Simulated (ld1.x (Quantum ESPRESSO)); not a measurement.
# Scattering properties, PAW potential for Fr (Z = 87)

```
Element                 : Fr (Z = 87)
Generator               : ld1.x (Quantum ESPRESSO) 7.5
Type                    : PAW
Functional              : LDA (PZ)
Relativity              : fully relativistic
Frozen core             : [Xe] 4f14 5d10
Valence charge          : 9
Reference configuration : 6s2 6p6 6d0.5 7s0.5 7p0
Partial waves           : 6s (bound): rcut 2.25, rcutus 2.55 bohr; 7s (bound): rcut 2.25, rcutus 2.55 bohr; 6p (bound): rcut 3.00, rcutus 3.55 bohr; 7p (bound, empty): rcut 3.00, rcutus 3.55 bohr; 6d (bound): rcut 4.05, rcutus 4.65 bohr; 6d channel at 2.3 Ry: rcut 4.05, rcutus 4.65 bohr
Local potential         : all-electron potential smoothed inside 3.20 bohr (lloc = -1)
Core correction         : Bessel-smoothed model core inside 2.30 bohr
Augmentation charge     : BESSEL, radius 1.65 bohr
```

Open shells are filled in proportion to 2j + 1 (rel_dist='average').

The phase is arctan(r·u′/u) with u = r·R(r), unwrapped; energies in Ry, scanned from -4 to 5 Ry. A pole is an energy at which the radial function vanishes at the test radius. The pseudo phase is shifted by a multiple of π to meet the all-electron one at the reference energy, and phase errors are pseudo minus all-electron; the curves can meet again beyond the range given. Levels narrower than the energy grid can be missing from the lists of poles.

```json
{"channel": "s", "radius (bohr)": "5.03", "reference energy (Ry)": "-0.18", "poles, all-electron": "0.35, 2.83", "poles, pseudo": "0.36, 0.80, 2.77", "unbroken range about the reference energy with phases within 0.05 rad": "below 0.7", "phase error 1 Ry above the reference energy (rad)": "-3.691"}
{"channel": "p1/2", "radius (bohr)": "5.03", "reference energy (Ry)": "-0.07", "poles, all-electron": "-1.16, 0.80, 3.41", "poles, pseudo": "-1.16, -0.16, 0.30, 2.18", "unbroken range about the reference energy with phases within 0.05 rad": "-0.1 to 0.0", "phase error 1 Ry above the reference energy (rad)": "-2.552"}
{"channel": "p3/2", "radius (bohr)": "5.03", "reference energy (Ry)": "-0.06", "poles, all-electron": "-0.81, 1.05, 3.79", "poles, pseudo": "-0.81, 1.03, 3.86", "unbroken range about the reference energy with phases within 0.05 rad": "below 2.0", "phase error 1 Ry above the reference energy (rad)": "-0.003"}
{"channel": "d3/2", "radius (bohr)": "5.03", "reference energy (Ry)": "-0.04", "poles, all-electron": "0.25, 2.07", "poles, pseudo": "0.25, 2.07, 4.70", "unbroken range about the reference energy with phases within 0.05 rad": "below 0.8", "phase error 1 Ry above the reference energy (rad)": "-0.133"}
{"channel": "d5/2", "radius (bohr)": "5.03", "reference energy (Ry)": "-0.04", "poles, all-electron": "0.29, 2.14", "poles, pseudo": "0.29, 2.14, 4.70", "unbroken range about the reference energy with phases within 0.05 rad": "below 0.9", "phase error 1 Ry above the reference energy (rad)": "-0.119"}
```

The ghost test of this file was not conclusive.

Phases in the p1/2 channel:

```csv
E (Ry),all-electron,pseudo
-4.00,1.468,4.610
-3.76,1.465,4.606
-3.52,1.461,4.603
-3.28,1.457,4.598
-3.04,1.452,4.594
-2.80,1.446,4.588
-2.56,1.440,4.582
-2.32,1.433,4.574
-2.08,1.423,4.566
-1.84,1.412,4.554
-1.60,1.397,4.540
-1.36,1.369,4.513
-1.12,-1.723,1.421
-0.88,-1.795,1.353
-0.64,-1.850,1.304
-0.40,-1.948,1.222
-0.16,-2.216,-1.305
0.08,-3.471,-3.812
0.32,-4.407,-4.739
0.56,-4.618,-5.146
0.80,-4.713,-6.699
1.04,-4.779,-7.507
1.28,-4.848,-7.681
1.52,-4.952,-7.757
1.76,-5.221,-7.803
2.00,-6.605,-7.835
2.24,-7.496,-7.860
2.48,-7.678,-7.882
2.72,-7.755,-7.902
2.96,-7.800,-7.924
3.20,-7.831,-7.947
3.44,-7.857,-7.976
3.68,-7.881,-8.014
3.92,-7.906,-8.071
4.16,-7.936,-8.175
4.40,-7.978,-8.423
4.64,-8.050,-9.294
4.88,-8.235,-10.353
```

The run behind this took 2.8 s (wall time) on one thread (processor not recorded).
